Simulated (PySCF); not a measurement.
Ground-state electric properties of a mixed set of molecules.

All values: CAM-B3LYP/def2-SVPD (PySCF) at GFN2-xTB geometries, gas phase, one conformer each. Core orbitals are frozen in the response; Δα² is half the sum of the squared differences of the principal polarisabilities.

(1) Rank by polarisability anisotropy Δα, lowest first.
A. `[O:1]=[C:2]([OH:3])[C:4]1=[CH:5][SiH2:6][C:7]1=[O:8]` with O1–C2–O3–H 0°, O1–C2–C4–C5 0°
B. `[F:1][SiH2:2][C@@H:3]1[CH2:4][C@@H:5]([O:6][SiH3:7])[O:8]1` with F1–Si2–C3–C4 -77°, C4–C5–O6–Si7 92°
C. `[CH3:1][C@@H:2]([F:3])[Si@@H:4]([CH:5]=[O:6])[O:7][SiH3:8]` with C1–C2–Si4–C5 -57°, C2–Si4–C5–O6 121°, C2–Si4–O7–Si8 -127°
D. `[F:1][C@@H:2]1[CH2:3][SiH2:4][C@H:5]([O:6][SiH3:7])[O:8]1` with Si4–C5–O6–Si7 -158°, F1–C2–C3–Si4 -87°, C2–C3–Si4–C5 -14°, C3–Si4–C5–O6 113°, Si4–C5–O8–C2 30°
E. `CC#C[Si@@H]1C=CC1=O`
F. `FCC#CC1=CC[SiH2]1`

(2) Rank by HOMO–LUMO gap, lowest first.
A. `CC#C[Si@@H]1C=CC1=O`
B. `F[SiH2][C@@H]1C[C@@H](O[SiH3])O1`
C. `O=C(O)C1=C[SiH2]C1=O`
D. `F[C@@H]1C[SiH2][C@H](O[SiH3])O1`
E. `F[C@@H]([Si@@H](C=O)O[SiH3])C`
F. `FCC#CC1=CC[SiH2]1`

## Answers

(1) C (2.03 Å³), D (2.57 Å³), B (3.69 Å³), A (6.64 Å³), E (7.06 Å³), F (10.50 Å³).

(2) C (6.98 eV), A (7.42 eV), E (7.97 eV), F (8.23 eV), B (9.92 eV), D (10.24 eV).

All values together:

| SMILES | formula | μ (D) | HOMO (eV) | LUMO (eV) | α (Å³) | Δα (Å³) | electrons | α per electron (Å³) |
| --- | --- | --- | --- | --- | --- | --- | --- | --- |
| CC#C[Si@@H]1C=CC1=O | C6H6OSi | 4.08 | -7.97 | -0.56 | 14.51 | 7.06 | 64 | 0.227 |
| C[C@@H](F)[Si@@H](C=O)O[SiH3] | C3H9FO2Si2 | 1.16 | -8.63 | -0.66 | 13.46 | 2.03 | 80 | 0.168 |
| F[SiH2][C@@H]1C[C@@H](O[SiH3])O1 | C3H9FO2Si2 | 0.25 | -9.27 | 0.65 | 13.23 | 3.69 | 80 | 0.165 |
| O=C(O)C1=C[SiH2]C1=O | C4H4O3Si | 2.28 | -8.38 | -1.40 | 12.07 | 6.64 | 66 | 0.183 |
| F[C@@H]1C[SiH2][C@H](O[SiH3])O1 | C3H9FO2Si2 | 2.34 | -9.21 | 1.04 | 13.61 | 2.57 | 80 | 0.170 |
| FCC#CC1=CC[SiH2]1 | C6H7FSi | 2.33 | -8.07 | 0.15 | 15.08 | 10.50 | 66 | 0.228 |

Conformers: `[CH3:1][C@@H:2]([F:3])[Si@@H:4]([CH:5]=[O:6])[O:7][SiH3:8]` with C1–C2–Si4–C5 -57°, C2–Si4–C5–O6 121°, C2–Si4–O7–Si8 -127°; `[F:1][SiH2:2][C@@H:3]1[CH2:4][C@@H:5]([O:6][SiH3:7])[O:8]1` with F1–Si2–C3–C4 -77°, C4–C5–O6–Si7 92°; `[O:1]=[C:2]([OH:3])[C:4]1=[CH:5][SiH2:6][C:7]1=[O:8]` with O1–C2–O3–H 0°, O1–C2–C4–C5 0°; `[F:1][C@@H:2]1[CH2:3][SiH2:4][C@H:5]([O:6][SiH3:7])[O:8]1` with Si4–C5–O6–Si7 -158°, F1–C2–C3–Si4 -87°, C2–C3–Si4–C5 -14°, C3–Si4–C5–O6 113°, Si4–C5–O8–C2 30°.

Question: How closely does the mean polarisability follow the number of electrons in this set?

Answer: The correlation coefficient is -0.27; α per electron runs from 0.165 to 0.228 Å³.

Run times: 6 timed runs behind this (TDDFT CAM-B3LYP/def2-SVPD; inputs of 12 to 17 atoms) needed 74 s to 1.9 min of wall time each (median 91 s), on one thread of Arm Neoverse N1 or Arm Neoverse V1. The hosts were shared, so the times are rough.
